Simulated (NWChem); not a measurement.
Molecule: CH₇AlO; SMILES of its parts CO.[AlH3]

```xyz
10

Al    -0.0739    -1.2883    -0.0598
H     -0.7107    -1.1303    -1.5268
H      1.3775    -1.9624     0.0289
H     -1.0994    -1.4310     1.1586
C     -0.3389     1.7178     0.0133
O      0.5630     0.6075     0.2351
H      0.1299     2.6402     0.3652
H     -1.2263     1.5026     0.6082
H     -0.6080     1.7915    -1.0441
H      1.4065     0.7568    -0.2236
```
Atoms are numbered in this order, from 1.

Level: B3LYP/6-31G* (spherical d) (NWChem), optimised geometry, unscaled harmonic frequencies. B3LYP is NWChem's, with the RPA form of VWN correlation.

Task: List the harmonic frequencies with IR intensities, and the thermochemistry.

Result: 
| frequency (cm⁻¹) | IR intensity (km/mol) |
|---|---|
| 73 | 0.7 |
| 132 | 3.2 |
| 173 | 3.3 |
| 373 | 38.0 |
| 439 | 52.5 |
| 516 | 44.8 |
| 567 | 73.3 |
| 762 | 407.4 |
| 772 | 321.6 |
| 784 | 193.8 |
| 1024 | 65.7 |
| 1105 | 58.7 |
| 1187 | 1.1 |
| 1379 | 34.6 |
| 1496 | 0.6 |
| 1522 | 9.2 |
| 1529 | 9.1 |
| 1858 | 304.8 |
| 1880 | 235.5 |
| 1895 | 166.4 |
| 3077 | 25.0 |
| 3159 | 17.3 |
| 3195 | 4.7 |
| 3740 | 86.7 |

| Item | Result |
|---|---|
| zero-point energy | 46.6 kcal/mol |
| thermal correction to the enthalpy at 298.15 K (with zero-point energy) | 51.2 kcal/mol |
| heat capacity Cv | 20.3 cal/(mol K) |
| entropy at 298.15 K and 1 atm (symmetry number 1) | 75.7 cal/(mol K) |
| dipole moment | 5.20 D |

Rigid rotor and harmonic oscillator; modes under 100 cm⁻¹ make the entropy uncertain.
